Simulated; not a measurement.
Reactions of `BB[SiH2]O`.

Gas-phase electronic energies from the program, PBE0-D4/def2-TZVP geometries. CCSD(T)/CBS is the MP2 limit (def2-TZVPP, def2-QZVPP) plus CCSD(T) − MP2 in def2-TZVPP, frozen cores. For Ge, Se outer-core shells are correlated without core-valence functions, which leaves a few kJ/mol of doubt a bond. Scalar relativity is left out up to krypton. One conformer a species, not always the lowest. Close contacts that the SMILES don't draw, and that count in the energies: H···B 1.34 Å in `BB[SiH2]O`.

(1) Order these by ΔE at CCSD(T)/CBS, lowest first. (Best estimate.)
A. `BB[SiH2]O` + `[CH3][AlH][OH]` → `[CH3][AlH][O][SiH2]O` + `BB`
B. `BB[SiH2]O` + `[F][GeH3]` → `O[SiH2][GeH2][F]` + `BB`
C. `BB[SiH2]O` + `[NH2][ZnH]` → `O[SiH2][NH][ZnH]` + `BB`
D. `BB[SiH2]O` + `OB(S)Cl` → `BSB(O)Cl` + `B[SiH2]O`
E. `BB[SiH2]O` + `CC[SiH](C)F` → `C[SiH](F)[SiH2]O` + `BBCC`
F. `BB[SiH2]O` + `[OH][AlH][CH2]S` → `B[O][AlH][CH2]S` + `B[SiH2]O`
G. `BB[SiH2]O` + `C[NH][GeH3]` → `C[N]([GeH3])[SiH2]O` + `BB`
H. `BB[SiH2]O` + `F[SiH2][SeH]` → `B[Se][SiH2]F` + `B[SiH2]O`

Largest T1 diagnostic: 0.016, for `[NH2][ZnH]`.

Answers

(1) A (-123.1 kJ/mol), F (-104.3 kJ/mol), C (-80.4 kJ/mol), G (-68.2 kJ/mol), H (-52.3 kJ/mol), D (-40.8 kJ/mol), B (+3.6 kJ/mol), E (+33.0 kJ/mol).

Wall-clock times of runs on species here: PBE0-D4/def2-TZVP vibrational analysis (15 runs), 17 s to 11 min each. They ran on 2 to 4 threads of various AMD EPYC, Arm Neoverse and Intel Xeon processors (where recorded). Some shared hosts; development build.
